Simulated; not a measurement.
# Molecular dynamics of C3H8OSSi

Input:

```yaml
crystal:
  periodic: [false, false, false]
  atoms:
    - { symbol: C, position_ang: [0.349505, -2.576803, 0.363125] }
    - { symbol: C, position_ang: [0.245033, -1.493978, 1.155362] }
    - { symbol: O, position_ang: [0.418624, -0.12622, 0.84825] }
    - { symbol: C, position_ang: [0.75287, 0.086743, -0.586746] }
    - { symbol: S, position_ang: [1.011897, 1.869364, -0.872087] }
    - { symbol: Si, position_ang: [-0.958886, 2.539556, -0.357198] }
    - { symbol: H, position_ang: [0.601552, -2.529508, -0.69769] }
    - { symbol: H, position_ang: [0.177779, -3.570082, 0.784312] }
    - { symbol: H, position_ang: [-0.010229, -1.590768, 2.225282] }
    - { symbol: H, position_ang: [1.694605, -0.443985, -0.847146] }
    - { symbol: H, position_ang: [-0.061053, -0.334302, -1.221101] }
    - { symbol: H, position_ang: [-1.195833, 2.535995, 1.069728] }
    - { symbol: H, position_ang: [-1.079536, 3.894617, -0.841983] }
    - { symbol: H, position_ang: [-1.959229, 1.70997, -0.993407] }
basis:
  gaussian: { orbitals: STO-3G }
hamiltonian:
  xc: b3lyp
md:
  timestep: 0.5
  n_steps: 250
  ensemble: nvt_nose_hoover
  temperature: 300.0
  initial_velocities: maxwell_boltzmann
  seed: 950257
  nose_hoover: { tau: 50.0, chain_length: 1 }
scf:
  lower_state_search: "off"
```

Run as:

```bash
$ dft run input.yaml --threads 1 --pin off --max-ram 2048MiB --backend cpu --events-out ev --progress --plain --runs-dir out
```

It starts from a relaxed structure.

Output, in part (one step line in 3, the closing report, with atoms numbered from 0):

```
md step     0: t =     0.00 fs  T =   300.0 K  F+E_penalty+E_count = -23722.74110426 eV  E_kin = 0.465336 eV  conserved = -23722.27576826 eV  (14 SCF iters)
md step     3: t =     1.50 fs  T =   251.7 K  F+E_penalty+E_count = -23722.66502822 eV  E_kin = 0.390493 eV  conserved = -23722.27454720 eV  (22 SCF iters)
md step     6: t =     3.00 fs  T =   190.3 K  F+E_penalty+E_count = -23722.56866733 eV  E_kin = 0.295139 eV  conserved = -23722.27364502 eV  (22 SCF iters)
md step     9: t =     4.50 fs  T =   185.4 K  F+E_penalty+E_count = -23722.56177822 eV  E_kin = 0.287544 eV  conserved = -23722.27462298 eV  (21 SCF iters)
md step    12: t =     6.00 fs  T =   169.6 K  F+E_penalty+E_count = -23722.53723696 eV  E_kin = 0.263106 eV  conserved = -23722.27498030 eV  (22 SCF iters)
md step    15: t =     7.50 fs  T =   124.7 K  F+E_penalty+E_count = -23722.46568161 eV  E_kin = 0.193440 eV  conserved = -23722.27363788 eV  (13 SCF iters)
md step    18: t =     9.00 fs  T =   136.6 K  F+E_penalty+E_count = -23722.48411707 eV  E_kin = 0.211825 eV  conserved = -23722.27436596 eV  (14 SCF iters)
md step    21: t =    10.50 fs  T =   162.7 K  F+E_penalty+E_count = -23722.52413027 eV  E_kin = 0.252353 eV  conserved = -23722.27490063 eV  (22 SCF iters)
md step    24: t =    12.00 fs  T =   157.0 K  F+E_penalty+E_count = -23722.51342321 eV  E_kin = 0.243556 eV  conserved = -23722.27430785 eV  (14 SCF iters)
md step    27: t =    13.50 fs  T =   157.3 K  F+E_penalty+E_count = -23722.51233848 eV  E_kin = 0.243975 eV  conserved = -23722.27428481 eV  (14 SCF iters)
md step    30: t =    15.00 fs  T =   166.3 K  F+E_penalty+E_count = -23722.52499157 eV  E_kin = 0.257911 eV  conserved = -23722.27476293 eV  (22 SCF iters)
md step    33: t =    16.50 fs  T =   153.8 K  F+E_penalty+E_count = -23722.50323641 eV  E_kin = 0.238559 eV  conserved = -23722.27431247 eV  (22 SCF iters)
md step    36: t =    18.00 fs  T =   155.5 K  F+E_penalty+E_count = -23722.50351861 eV  E_kin = 0.241141 eV  conserved = -23722.27404478 eV  (22 SCF iters)
md step    39: t =    19.50 fs  T =   181.5 K  F+E_penalty+E_count = -23722.54250453 eV  E_kin = 0.281489 eV  conserved = -23722.27519533 eV  (22 SCF iters)
md step    42: t =    21.00 fs  T =   159.5 K  F+E_penalty+E_count = -23722.50470705 eV  E_kin = 0.247331 eV  conserved = -23722.27432147 eV  (22 SCF iters)
md step    45: t =    22.50 fs  T =   143.2 K  F+E_penalty+E_count = -23722.47623200 eV  E_kin = 0.222101 eV  conserved = -23722.27360769 eV  (13 SCF iters)
md step    48: t =    24.00 fs  T =   184.7 K  F+E_penalty+E_count = -23722.53866684 eV  E_kin = 0.286510 eV  conserved = -23722.27464133 eV  (21 SCF iters)
md step    51: t =    25.50 fs  T =   207.1 K  F+E_penalty+E_count = -23722.56999929 eV  E_kin = 0.321166 eV  conserved = -23722.27528367 eV  (22 SCF iters)
md step    54: t =    27.00 fs  T =   168.0 K  F+E_penalty+E_count = -23722.50401454 eV  E_kin = 0.260559 eV  conserved = -23722.27380854 eV  (22 SCF iters)
md step    57: t =    28.50 fs  T =   169.8 K  F+E_penalty+E_count = -23722.50338731 eV  E_kin = 0.263413 eV  conserved = -23722.27387652 eV  (14 SCF iters)
md step    60: t =    30.00 fs  T =   210.4 K  F+E_penalty+E_count = -23722.56323829 eV  E_kin = 0.326410 eV  conserved = -23722.27514860 eV  (22 SCF iters)
md step    63: t =    31.50 fs  T =   199.6 K  F+E_penalty+E_count = -23722.54063978 eV  E_kin = 0.309556 eV  conserved = -23722.27438989 eV  (22 SCF iters)
md step    66: t =    33.00 fs  T =   180.2 K  F+E_penalty+E_count = -23722.50528291 eV  E_kin = 0.279447 eV  conserved = -23722.27379574 eV  (14 SCF iters)
md step    69: t =    34.50 fs  T =   198.0 K  F+E_penalty+E_count = -23722.52867590 eV  E_kin = 0.307064 eV  conserved = -23722.27441787 eV  (22 SCF iters)
md step    72: t =    36.00 fs  T =   207.9 K  F+E_penalty+E_count = -23722.53901780 eV  E_kin = 0.322505 eV  conserved = -23722.27485291 eV  (22 SCF iters)
md step    75: t =    37.50 fs  T =   181.2 K  F+E_penalty+E_count = -23722.49147926 eV  E_kin = 0.281107 eV  conserved = -23722.27414272 eV  (22 SCF iters)
md step    78: t =    39.00 fs  T =   160.5 K  F+E_penalty+E_count = -23722.45472952 eV  E_kin = 0.248980 eV  conserved = -23722.27442082 eV  (22 SCF iters)
md step    81: t =    40.50 fs  T =   138.6 K  F+E_penalty+E_count = -23722.41581117 eV  E_kin = 0.214955 eV  conserved = -23722.27404645 eV  (22 SCF iters)
md step    84: t =    42.00 fs  T =   137.2 K  F+E_penalty+E_count = -23722.40913313 eV  E_kin = 0.212831 eV  conserved = -23722.27374753 eV  (14 SCF iters)
md step    87: t =    43.50 fs  T =   174.8 K  F+E_penalty+E_count = -23722.46290499 eV  E_kin = 0.271069 eV  conserved = -23722.27440294 eV  (22 SCF iters)
md step    90: t =    45.00 fs  T =   201.7 K  F+E_penalty+E_count = -23722.49841146 eV  E_kin = 0.312863 eV  conserved = -23722.27466268 eV  (21 SCF iters)
md step    93: t =    46.50 fs  T =   196.0 K  F+E_penalty+E_count = -23722.48188248 eV  E_kin = 0.304012 eV  conserved = -23722.27403825 eV  (22 SCF iters)
md step    96: t =    48.00 fs  T =   204.9 K  F+E_penalty+E_count = -23722.48838859 eV  E_kin = 0.317802 eV  conserved = -23722.27389664 eV  (22 SCF iters)
md step    99: t =    49.50 fs  T =   231.0 K  F+E_penalty+E_count = -23722.52183634 eV  E_kin = 0.358275 eV  conserved = -23722.27502286 eV  (22 SCF iters)
md step   102: t =    51.00 fs  T =   200.1 K  F+E_penalty+E_count = -23722.46486267 eV  E_kin = 0.310443 eV  conserved = -23722.27418545 eV  (22 SCF iters)
md step   105: t =    52.50 fs  T =   163.4 K  F+E_penalty+E_count = -23722.40007169 eV  E_kin = 0.253459 eV  conserved = -23722.27326720 eV  (14 SCF iters)
md step   108: t =    54.00 fs  T =   190.7 K  F+E_penalty+E_count = -23722.43621381 eV  E_kin = 0.295821 eV  conserved = -23722.27394145 eV  (22 SCF iters)
md step   111: t =    55.50 fs  T =   233.6 K  F+E_penalty+E_count = -23722.49468669 eV  E_kin = 0.362314 eV  conserved = -23722.27468808 eV  (22 SCF iters)
md step   114: t =    57.00 fs  T =   235.2 K  F+E_penalty+E_count = -23722.48670477 eV  E_kin = 0.364849 eV  conserved = -23722.27402187 eV  (22 SCF iters)
md step   117: t =    58.50 fs  T =   236.8 K  F+E_penalty+E_count = -23722.47922359 eV  E_kin = 0.367371 eV  conserved = -23722.27388328 eV  (22 SCF iters)
md step   120: t =    60.00 fs  T =   250.5 K  F+E_penalty+E_count = -23722.49032448 eV  E_kin = 0.388523 eV  conserved = -23722.27428393 eV  (22 SCF iters)
md step   123: t =    61.50 fs  T =   248.0 K  F+E_penalty+E_count = -23722.47549537 eV  E_kin = 0.384744 eV  conserved = -23722.27404084 eV  (22 SCF iters)
md step   126: t =    63.00 fs  T =   234.1 K  F+E_penalty+E_count = -23722.44354927 eV  E_kin = 0.363188 eV  conserved = -23722.27425059 eV  (22 SCF iters)
md step   129: t =    64.50 fs  T =   197.8 K  F+E_penalty+E_count = -23722.37709877 eV  E_kin = 0.306839 eV  conserved = -23722.27377584 eV  (21 SCF iters)
md step   132: t =    66.00 fs  T =   171.4 K  F+E_penalty+E_count = -23722.32743815 eV  E_kin = 0.265790 eV  conserved = -23722.27340510 eV  (22 SCF iters)
md step   135: t =    67.50 fs  T =   186.0 K  F+E_penalty+E_count = -23722.34235850 eV  E_kin = 0.288561 eV  conserved = -23722.27371967 eV  (22 SCF iters)
md step   138: t =    69.00 fs  T =   213.1 K  F+E_penalty+E_count = -23722.37548873 eV  E_kin = 0.330475 eV  conserved = -23722.27449418 eV  (22 SCF iters)
md step   141: t =    70.50 fs  T =   199.2 K  F+E_penalty+E_count = -23722.34305283 eV  E_kin = 0.309022 eV  conserved = -23722.27360640 eV  (22 SCF iters)
md step   144: t =    72.00 fs  T =   199.7 K  F+E_penalty+E_count = -23722.33369830 eV  E_kin = 0.309713 eV  conserved = -23722.27316986 eV  (21 SCF iters)
md step   147: t =    73.50 fs  T =   243.6 K  F+E_penalty+E_count = -23722.39183635 eV  E_kin = 0.377896 eV  conserved = -23722.27421747 eV  (21 SCF iters)
md step   150: t =    75.00 fs  T =   252.6 K  F+E_penalty+E_count = -23722.39293302 eV  E_kin = 0.391743 eV  conserved = -23722.27429223 eV  (22 SCF iters)
md step   153: t =    76.50 fs  T =   213.9 K  F+E_penalty+E_count = -23722.31994884 eV  E_kin = 0.331817 eV  conserved = -23722.27323259 eV  (22 SCF iters)
md step   156: t =    78.00 fs  T =   209.3 K  F+E_penalty+E_count = -23722.30186042 eV  E_kin = 0.324699 eV  conserved = -23722.27297446 eV  (21 SCF iters)
md step   159: t =    79.50 fs  T =   254.2 K  F+E_penalty+E_count = -23722.36049684 eV  E_kin = 0.394268 eV  conserved = -23722.27426658 eV  (21 SCF iters)
md step   162: t =    81.00 fs  T =   264.1 K  F+E_penalty+E_count = -23722.36135012 eV  E_kin = 0.409659 eV  conserved = -23722.27370075 eV  (22 SCF iters)
md step   165: t =    82.50 fs  T =   257.4 K  F+E_penalty+E_count = -23722.33684659 eV  E_kin = 0.399291 eV  conserved = -23722.27351840 eV  (22 SCF iters)
md step   168: t =    84.00 fs  T =   252.1 K  F+E_penalty+E_count = -23722.31472294 eV  E_kin = 0.391035 eV  conserved = -23722.27340782 eV  (21 SCF iters)
md step   171: t =    85.50 fs  T =   250.4 K  F+E_penalty+E_count = -23722.29838958 eV  E_kin = 0.388455 eV  conserved = -23722.27328847 eV  (22 SCF iters)
md step   174: t =    87.00 fs  T =   260.7 K  F+E_penalty+E_count = -23722.30028301 eV  E_kin = 0.404391 eV  conserved = -23722.27321051 eV  (22 SCF iters)
md step   177: t =    88.50 fs  T =   286.6 K  F+E_penalty+E_count = -23722.32573992 eV  E_kin = 0.444606 eV  conserved = -23722.27351499 eV  (22 SCF iters)
md step   180: t =    90.00 fs  T =   308.2 K  F+E_penalty+E_count = -23722.34229503 eV  E_kin = 0.478016 eV  conserved = -23722.27317446 eV  (22 SCF iters)
md step   183: t =    91.50 fs  T =   353.4 K  F+E_penalty+E_count = -23722.39406828 eV  E_kin = 0.548214 eV  conserved = -23722.27276346 eV  (22 SCF iters)
md step   186: t =    93.00 fs  T =   432.0 K  F+E_penalty+E_count = -23722.49607568 eV  E_kin = 0.670151 eV  conserved = -23722.27443413 eV  (22 SCF iters)
md step   189: t =    94.50 fs  T =   424.7 K  F+E_penalty+E_count = -23722.46069724 eV  E_kin = 0.658788 eV  conserved = -23722.27381186 eV  (21 SCF iters)
md step   192: t =    96.00 fs  T =   354.7 K  F+E_penalty+E_count = -23722.33033540 eV  E_kin = 0.550231 eV  conserved = -23722.27247524 eV  (21 SCF iters)
md step   195: t =    97.50 fs  T =   326.4 K  F+E_penalty+E_count = -23722.26893193 eV  E_kin = 0.506272 eV  conserved = -23722.27243593 eV  (21 SCF iters)
md step   198: t =    99.00 fs  T =   340.3 K  F+E_penalty+E_count = -23722.27470842 eV  E_kin = 0.527797 eV  conserved = -23722.27393371 eV  (22 SCF iters)
md step   201: t =   100.50 fs  T =   297.9 K  F+E_penalty+E_count = -23722.19120289 eV  E_kin = 0.462007 eV  conserved = -23722.27285034 eV  (21 SCF iters)
md step   204: t =   102.00 fs  T =   266.2 K  F+E_penalty+E_count = -23722.12705109 eV  E_kin = 0.412874 eV  conserved = -23722.27197465 eV  (22 SCF iters)
md step   207: t =   103.50 fs  T =   309.5 K  F+E_penalty+E_count = -23722.18064077 eV  E_kin = 0.480125 eV  conserved = -23722.27301517 eV  (21 SCF iters)
md step   210: t =   105.00 fs  T =   349.6 K  F+E_penalty+E_count = -23722.22594858 eV  E_kin = 0.542293 eV  conserved = -23722.27324554 eV  (21 SCF iters)
md step   213: t =   106.50 fs  T =   353.9 K  F+E_penalty+E_count = -23722.21402341 eV  E_kin = 0.548982 eV  conserved = -23722.27269988 eV  (21 SCF iters)
md step   216: t =   108.00 fs  T =   362.9 K  F+E_penalty+E_count = -23722.20960917 eV  E_kin = 0.562939 eV  conserved = -23722.27230175 eV  (21 SCF iters)
md step   219: t =   109.50 fs  T =   396.2 K  F+E_penalty+E_count = -23722.24338253 eV  E_kin = 0.614605 eV  conserved = -23722.27340682 eV  (21 SCF iters)
md step   222: t =   111.00 fs  T =   397.0 K  F+E_penalty+E_count = -23722.22387586 eV  E_kin = 0.615803 eV  conserved = -23722.27223738 eV  (21 SCF iters)
md step   225: t =   112.50 fs  T =   421.6 K  F+E_penalty+E_count = -23722.24335542 eV  E_kin = 0.654013 eV  conserved = -23722.27308477 eV  (21 SCF iters)
md step   228: t =   114.00 fs  T =   423.9 K  F+E_penalty+E_count = -23722.22653325 eV  E_kin = 0.657480 eV  conserved = -23722.27291015 eV  (21 SCF iters)
md step   231: t =   115.50 fs  T =   405.9 K  F+E_penalty+E_count = -23722.17836240 eV  E_kin = 0.629645 eV  conserved = -23722.27147568 eV  (21 SCF iters)
md step   234: t =   117.00 fs  T =   465.6 K  F+E_penalty+E_count = -23722.25230493 eV  E_kin = 0.722165 eV  conserved = -23722.27215199 eV  (21 SCF iters)
md step   237: t =   118.50 fs  T =   549.2 K  F+E_penalty+E_count = -23722.36178007 eV  E_kin = 0.851890 eV  conserved = -23722.27401937 eV  (21 SCF iters)
md step   240: t =   120.00 fs  T =   510.3 K  F+E_penalty+E_count = -23722.27841186 eV  E_kin = 0.791489 eV  conserved = -23722.27330578 eV  (21 SCF iters)
md step   243: t =   121.50 fs  T =   417.2 K  F+E_penalty+E_count = -23722.11317384 eV  E_kin = 0.647093 eV  conserved = -23722.27038872 eV  (21 SCF iters)
md step   246: t =   123.00 fs  T =   453.0 K  F+E_penalty+E_count = -23722.15499165 eV  E_kin = 0.702606 eV  conserved = -23722.27295149 eV  (21 SCF iters)
md step   249: t =   124.50 fs  T =   463.3 K  F+E_penalty+E_count = -23722.15400309 eV  E_kin = 0.718637 eV  conserved = -23722.27295504 eV  (21 SCF iters)
md step   250: t =   125.00 fs  T =   447.0 K  F+E_penalty+E_count = -23722.12281321 eV  E_kin = 0.693379 eV  conserved = -23722.27241413 eV  (21 SCF iters)
Total energy: -23722.12304427 eV, -871.7719424442 hartree
Atom 0 at     0.439157    -2.669648     0.208689 Å, force     0.499299     1.251332     2.433168 eV/Å
Atom 1 at     0.529643    -1.660603     1.167529 Å, force    -0.165964    -1.986923    -2.858614 eV/Å
Atom 2 at     0.483301    -0.292713     0.912114 Å, force    -0.243921     0.392637    -1.310778 eV/Å
Atom 3 at     0.466524    -0.010262    -0.570403 Å, force    -1.747302     1.695679    -0.118934 eV/Å
Atom 4 at     0.981866     1.790951    -0.605697 Å, force    -1.324349     0.026876    -0.552858 eV/Å
Atom 5 at    -0.993915     2.842014    -0.585298 Å, force     1.684014     0.555242    -0.385165 eV/Å
Atom 6 at     0.234139    -2.534572    -0.857513 Å, force     0.066363     0.214637     0.239803 eV/Å
Atom 7 at     0.681551    -3.681423     0.534541 Å, force    -0.306470    -0.239903    -0.001413 eV/Å
Atom 8 at     0.704705    -1.783911     2.237038 Å, force     0.113901    -0.659687     0.474683 eV/Å
Atom 9 at     1.155121    -0.628473    -1.193237 Å, force     0.275475     0.057597     0.623131 eV/Å
Atom 10 at    -0.591777    -0.176940    -1.037848 Å, force     1.501921     0.209525     0.991505 eV/Å
Atom 11 at    -0.722193     4.306248    -0.712545 Å, force    -0.038511    -1.149114     0.345363 eV/Å
Atom 12 at    -1.756185     2.547528    -1.790928 Å, force    -0.113997    -0.336971     0.416118 eV/Å
Atom 13 at    -1.680293     2.580547     0.668001 Å, force    -0.200457    -0.030924    -0.296009 eV/Å
Dipole moment:    -0.204209     0.052413    -0.169682 e Å
```

All steps were run. The conserved energy stayed within 0.39 meV per atom of its start (net change 0.24 meV per atom), so the integration is sound. A run of 0.12 ps of so small a system gives no equilibrium averages. Limits of this set-up: minimal basis.

The same pairs are bonded in the first frame and the last. Pairs count as bonded within 1.25 times the sum of covalent radii (0.12 Å more for H–H).

Last frame:

```xyz
14
Properties=species:S:1:pos:R:3
C 0.439 -2.670 0.209
C 0.530 -1.661 1.167
O 0.483 -0.293 0.912
C 0.467 -0.010 -0.570
S 0.982 1.791 -0.606
Si -0.994 2.842 -0.585
H 0.234 -2.535 -0.858
H 0.682 -3.681 0.534
H 0.705 -1.784 2.237
H 1.155 -0.628 -1.193
H -0.592 -0.177 -1.038
H -0.722 4.306 -0.713
H -1.756 2.547 -1.791
H -1.680 2.580 0.668
```

The run took 18 min on 1 thread of Arm Neoverse N1, on a shared host, peak memory 0.11 GiB.
